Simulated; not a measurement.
Input for the program:
Input:
```yaml
crystal:
  periodic: [false, false, false]
  atoms:
    - {symbol: C, position_ang: [-0.45183681, 0.10092825, 0.01790786]}
    - {symbol: N, position_ang: [0.72065463, -0.16097496, -0.02856204]}
    - {symbol: H, position_ang: [-1.37137547, -0.66351356, 0.09251009]}
    - {symbol: H, position_ang: [-0.96218607, 1.18476876, -0.00002295]}
basis:
  gaussian:
    orbitals: def2-SVP
total_charge: -1
magnetization: {spin_polarized: false}
correlation: {method: mp2, electrons: outside_noble_gas}
accuracy: high
```

What does this run give for the MP2 correlation energy, total energy, number of basis functions?


- MP2 correlation energy: -0.3019 Eh
- total energy: -93.597847 Ha
- number of basis functions: 38

A gas-phase anion may not be bound at this level; its values then depend on the basis.
